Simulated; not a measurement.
Cost and result for the atomization energy of C₂H₄BFSe, SMILES `C=C([SeH])BF` (9 atoms, 8 bonds).

Cartesian coordinates in Å:
```
C 0.5897 -1.0618 -0.8398
C 0.2281 -0.1854 0.1051
Se 1.0700 -0.1805 1.8110
B -0.8931 0.8189 -0.2363
F -1.3035 1.7146 0.6479
H 1.3652 -1.8100 -0.7056
H 0.0923 -1.0417 -1.8040
H 0.2721 0.9332 2.3337
H -1.4208 0.8126 -1.3122
```

Charge 0, multiplicity 1. Correlated methods include outer-core shells of Se, which these sets cover unevenly. Scalar relativity is left out up to krypton. Geometry: relaxed with PBE0-D4/def2-TZVP. It is one conformer, not always the lowest. Program: an electronic-structure code. All runs use 4 threads of an Arm Neoverse V1 on a shared host. Times are those of one run each, without the atoms' runs, and a repeat can differ threefold. Electronic energies, without spin–orbit coupling; frozen cores. CCSD(T)/CBS adds CCSD(T) − MP2 in def2-TZVPP to the MP2 limit, and its time is that of the two runs behind it. T1 = 0.012; the RHF reference is unstable towards UHF. With those shells the extrapolation isn't a true limit. B3LYP takes the VWN-RPA correlation (the form of Gaussian; ORCA's B3LYP/G). HSE06 is the plane-wave form, built on full-range PBE exchange.

CCSD(T)/CBS is a level of theory with its own doubt, some kJ/mol a heavy atom from the limit and from the frozen cores, so smaller differences don't rank the functionals.

| level | functions | wall time | atomization (kJ/mol) | difference from CCSD(T)/CBS | per bond |
| --- | --- | --- | --- | --- | --- |
| LDA (SPW92)/def2-TZVPP | 228 | 1.3 s | 4084.3 | 557.5 | 69.7 |
| revPBE-D4/def2-TZVPP | 228 | 2.1 s | 3539.3 | 12.5 | 1.6 |
| BLYP-D4/def2-TZVPP | 228 | 2.3 s | 3546.0 | 19.2 | 2.4 |
| HSE06-D4/def2-TZVPP | 228 | 3.1 s | 3560.4 | 33.6 | 4.2 |
| BHLYP-D4/def2-TZVPP | 228 | 3.2 s | 3422.9 | -103.9 | -13.0 |
| CAM-B3LYP-D4/def2-TZVPP | 228 | 3.5 s | 3545.0 | 18.2 | 2.3 |
| B3LYP-D4/def2-TZVPP (with forces) | 228 | 4.7 s | 3537.2 | 10.4 | 1.3 |
| ωB97X-V/def2-TZVPP | 228 | 8 s | 3530.0 | 3.2 | 0.4 |
| CCSD(T)/def2-SVP | 108 | 8 s | 3365.2 | -161.6 | -20.2 |
| B97M-V/def2-TZVPP | 228 | 9 s | 3546.8 | 20.0 | 2.5 |
| MP2/def2-QZVPP | 437 | 27 s | 3579.1 | 52.3 | 6.5 |
| CCSD(T)/def2-TZVPP | 228 | 2.9 min | 3442.1 | -84.7 | -10.6 |
| CCSD(T)/CBS(def2) | – | 3.4 min | 3526.8 | 0.0 | 0.0 |

In def2-TZVPP, CCSD(T) changes the Hartree–Fock value by +836.0 kJ/mol (the triples alone add +62.8 kJ/mol) and MP2 changes it by +923.4 kJ/mol; breaking electron pairs costs correlation energy, which Hartree–Fock lacks. From BLYP to BHLYP (50 % exact exchange), in def2-TZVPP and without D4, the atomization energy moves by −104.0 kJ/mol: exact exchange takes away binding that semilocal exchange gives to molecules. At CCSD(T), def2-SVP lies −161.7 kJ/mol from the extrapolated value and def2-TZVPP −84.7 kJ/mol: correlation converges slowly with the basis, and small sets miss more of it in the bonded molecule than in its fragments.

For some Ge, Se and Sn compounds the MP2-based and the directly extrapolated limit differ by 10 to 25 kJ/mol.
